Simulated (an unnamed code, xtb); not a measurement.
GFN2-xTB against PBE0-D3(BJ) for Ge2Cl2, multiplicity 1. Each level is taken at its own relaxed geometries (xtb for GFN2-xTB; the unnamed code for the rest; where no basis is named, def2-TZVP; correlated levels with the program's default frozen cores; DFT functionals carry a dispersion term only where D3 is named).

The structure compared is the lowest at PBE0-D3(BJ) among those that both levels reach and that pass the checks made (modes over 15 cm⁻¹, clear bonding, no singlet with degenerate open orbitals and, where defined, T1 under 0.022 for singlets or 0.03 for open shells and <S²> within 0.1 of the pure value). Its geometry at PBE0-D3(BJ):

```xyz
4

Ge    -1.0018     0.0662    -0.9841
Ge     0.0662    -1.0018     0.9841
Cl     1.3694    -0.4337    -0.9784
Cl    -0.4337     1.3694     0.9784
```
Charge 0, spin multiplicity 1.

| quantity | GFN2-xTB | PBE0-D3(BJ) | MP2 | GFN2-xTB − PBE0-D3(BJ) |
|---|---|---|---|---|
| planar, 3 bonds (2 Cl with 1 neighbour, 1 Ge with 1 neighbour, 1 Ge with 3 neighbours) (C2v) above three-dimensional, 5 bonds (2 Cl with 2 neighbours, 2 Ge with 3 neighbours) (C2v) (kcal/mol) | 35.6 | 28.8 | - | +6.8 |
| planar, 4 bonds (2 Cl with 2 neighbours, 2 Ge with 2 neighbours) (D2h) above three-dimensional, 5 bonds (2 Cl with 2 neighbours, 2 Ge with 3 neighbours) (C2v) (kcal/mol) | 34.8 | 47.3 | - | -12.5 |
| mean Cl–Ge bond (Å) | 2.407 | 2.423 | 2.406 | -0.016 |
| mean Ge–Ge bond (Å) | 2.446 | 2.481 | 2.462 | -0.035 |
| highest mode (cm⁻¹) | 310 | 334 | 352 | -24 |
| harmonic zero-point energy (kcal/mol) | 1.74 | 1.97 | 2.07 | -0.23 |

A dash: that level gave no like point that passes the checks.

Energy differences are electronic, without zero-point terms. The ab initio and DFT runs are restricted. MP2 started from a stationary point reached with PBE0-D3(BJ)/def2-TZVP. Only some starts were tried; other isomers or loose complexes may lie lower. These singlets are restricted; the higher structures may have open shells. Modes are matched by rank, not by symmetry. 

PBE0-D3(BJ) is itself an approximate functional, so these are differences between two approximations. Differences are taken before rounding.
PBE0-D3(BJ): The multiplicity was held at 1; other spin states were not compared, and one may lie lower.
Bonds are judged by distance (1.2 times the sum of covalent radii, 1.32 for bridging hydrogen, 1.5 where pieces are held stiffly; atoms across a flat four-ring of two O, N, S or halogen bridges, and doubly bridged s-block atoms, are not joined).
